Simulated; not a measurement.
Relaxation of a periodic cell of 17 atoms, Si$_{16}$P (host Si, host structure diamond, interstitial P), to a largest force component of 0.08 eV/Å in at most 25 steps.

Computed with DFT LDA, scalar-relativistic, plane waves, PAW. Settings: accuracy low, PAW set soft_1, cutoff 420 eV, k mesh 2x2x2, fermi-dirac smearing 0.05 eV, spin collinear.

```xyz
17
Lattice="0.0000 5.4300 5.4300 5.4300 0.0000 5.4300 5.4300 5.4300 0.0000" Properties=species:S:1:pos:R:3
Si 0.000 0.000 0.000
Si 1.357 1.357 1.357
Si 2.715 2.715 0.000
Si 4.072 4.072 1.357
Si 2.715 0.000 2.715
Si 4.072 1.357 4.072
Si 5.430 2.715 2.715
Si 6.787 4.072 4.072
Si 0.000 2.715 2.715
Si 1.357 4.072 4.072
Si 2.715 5.430 2.715
Si 4.072 6.787 4.072
Si 2.715 2.715 5.430
Si 4.072 4.072 6.787
Si 5.430 5.430 5.430
Si 6.787 6.787 6.787
P 6.041 6.071 8.848
```

Task: Where does it end, and by what steps?

Result: It converged. Limits of this set-up: coarse k mesh, PAW files made for another functional, a small cell, in which the defect meets its images, low accuracy level. After 3 steps the energy has fallen by 0.654 eV; Si13 moved furthest, 0.27 Å.

```tsv
step	energy less start (eV)	largest force component (eV/Å)	accepted
0	0.0000	2.147	yes
1	-0.4618	0.950	yes
2	-0.6330	0.105	yes
3	-0.6538	0.051	yes
```

```xyz
17
Lattice="0.0000 5.4300 5.4300 5.4300 0.0000 5.4300 5.4300 5.4300 0.0000" Properties=species:S:1:pos:R:3
Si -0.070 -0.069 0.087
Si 1.303 1.305 1.380
Si 2.558 2.560 -0.151
Si 3.914 3.916 1.203
Si 2.688 0.048 2.768
Si 3.979 1.424 4.141
Si 5.359 2.799 2.647
Si 6.732 4.089 4.023
Si 0.046 2.691 2.768
Si 1.424 3.980 4.141
Si 2.797 5.361 2.648
Si 4.087 6.734 4.024
Si 2.870 2.870 5.590
Si 4.225 4.226 6.946
Si 5.476 5.478 5.410
Si 6.852 6.853 6.699
P 6.102 6.104 8.825
```

Time of the run: 17 s on 1 thread of AMD EPYC 9R45 96-Core Processor (Zen 5), with other jobs on the host, peak memory 0.64 GiB.
